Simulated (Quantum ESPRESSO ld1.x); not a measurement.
Input file for ld1.x (Quantum ESPRESSO 7.5):

```
 &input
    atom='U',
    iswitch=1,
    rel=1,
    lsd=1,
    dft='PZ',
    config='[Ne] 3s2 3p5 4s0 3d0',
    verbosity='high',
    prefix='ld1',
    max_out_wfc=37,
    file_charge='ld1.rho',
 /
```

Command: `OMP_NUM_THREADS=1 ld1.x < ld1.in > ld1.out`

Output:

```
     Program LD1 v.7.5 starts

     --------------------------- All-electron run ----------------------------

     scalar relativistic calculation

     atomic number is 92.00
     dft =PZ   lsd =1 sic =0 latt =0  beta=0.20 tr2=1.0E-14
     Exchange-correlation= PZ
                           (   1   1   0   0   0   0   0)
     mesh =2141 r(mesh) =  99.30654 a.u. xmin = -8.00 dx = 0.00800
     1 Ry =  13.60569312 eV, c = 137.03599908

     n l     nl                  e(Ry)          e(Ha)          e(eV)
     1 0     1S 1( 1.00)   -9017.997478651   -4508.998739325-122696.1062785
     2 0     2S 1( 1.00)   -2069.977058695   -1034.988529348 -28163.4726322
     2 1     2P 1( 3.00)   -1801.429083757    -900.714541878 -24509.6912964
     3 0     3S 1( 1.00)    -818.610748954    -409.305374477 -11137.7666375
     3 1     3P 1( 3.00)    -741.535560325    -370.767780162 -10089.1052736
     4 0     4S 1( 0.00)    -430.127667268    -215.063833634  -5852.1850446
     3 2     3D 1( 0.00)    -688.096516088    -344.048258044  -9362.0300369
     1 0     1S 2( 1.00)   -9017.607575551   -4508.803787776-122690.8013765
     2 0     2S 2( 1.00)   -2069.665352371   -1034.832676186 -28159.2316517
     2 1     2P 2( 3.00)   -1801.039394233    -900.519697117 -24504.3893004
     3 0     3S 2( 1.00)    -817.765401346    -408.882700673 -11126.2650973
     3 1     3P 2( 2.00)    -740.693004508    -370.346502254 -10077.6417177
     4 0     4S 2( 0.00)    -429.789767432    -214.894883716  -5847.5876831
     3 2     3D 2( 0.00)    -687.348913692    -343.674456846  -9351.8583881

     final scf error:  5.5E-16 reached in  15 iterations

     Etot =  -41828.841193 Ry,  -20914.420596 Ha, -569110.376959 eV
     Total magnetization:    1.00 Bohr mag.

     Ekin =   51387.316496 Ry,   25693.658248 Ha,  699160.058654 eV
     Encl =  -96432.415180 Ry,  -48216.207590 Ha,-1312029.848049 eV
     Eh   =    3645.706359 Ry,    1822.853179 Ha,   49602.361933 eV
     Exc  =    -429.448867 Ry,    -214.724434 Ha,   -5842.949498 eV

     normalization and overlap integrals

     s(1S/1S) =  1.000000  <r> =   0.0136  <r2> =    0.0003  r(max) =   0.0081
     s(1S/2S) = -0.054557
     s(1S/3S) = -0.025285
     s(1S/4S) = -0.015223
     s(2S/2S) =  1.000000  <r> =   0.0568  <r2> =    0.0038  r(max) =   0.0481
     s(2S/3S) = -0.016755
     s(2S/4S) = -0.009455
     s(2P/2P) =  1.000000  <r> =   0.0528  <r2> =    0.0034  r(max) =   0.0410
     s(2P/3P) = -0.012741
     s(3S/3S) =  1.000000  <r> =   0.1393  <r2> =    0.0222  r(max) =   0.1319
     s(3S/4S) = -0.007513
     s(3P/3P) =  1.000000  <r> =   0.1408  <r2> =    0.0229  r(max) =   0.1329
     s(4S/4S) =  1.000000  <r> =   0.2625  <r2> =    0.0777  r(max) =   0.2645
     s(3D/3D) =  1.000000  <r> =   0.1255  <r2> =    0.0181  r(max) =   0.1063
     s(1S/1S) =  1.000000  <r> =   0.0136  <r2> =    0.0003  r(max) =   0.0081
     s(1S/2S) = -0.054558
     s(1S/3S) = -0.025279
     s(1S/4S) = -0.015213
     s(2S/2S) =  1.000000  <r> =   0.0568  <r2> =    0.0038  r(max) =   0.0481
     s(2S/3S) = -0.016752
     s(2S/4S) = -0.009450
     s(2P/2P) =  1.000000  <r> =   0.0528  <r2> =    0.0034  r(max) =   0.0410
     s(2P/3P) = -0.012738
     s(3S/3S) =  1.000000  <r> =   0.1393  <r2> =    0.0222  r(max) =   0.1319
     s(3S/4S) = -0.007507
     s(3P/3P) =  1.000000  <r> =   0.1408  <r2> =    0.0230  r(max) =   0.1329
     s(4S/4S) =  1.000000  <r> =   0.2626  <r2> =    0.0778  r(max) =   0.2645
     s(3D/3D) =  1.000000  <r> =   0.1255  <r2> =    0.0181  r(max) =   0.1063

     ------------------------ End of All-electron run ------------------------
```

Run on one thread of a shared host, so times are rough (Intel(R) Xeon(R) Processor @ 2.60GHz): 0.6 s of CPU time, 0.63 s wall, 15 iterations on 2141 mesh points.
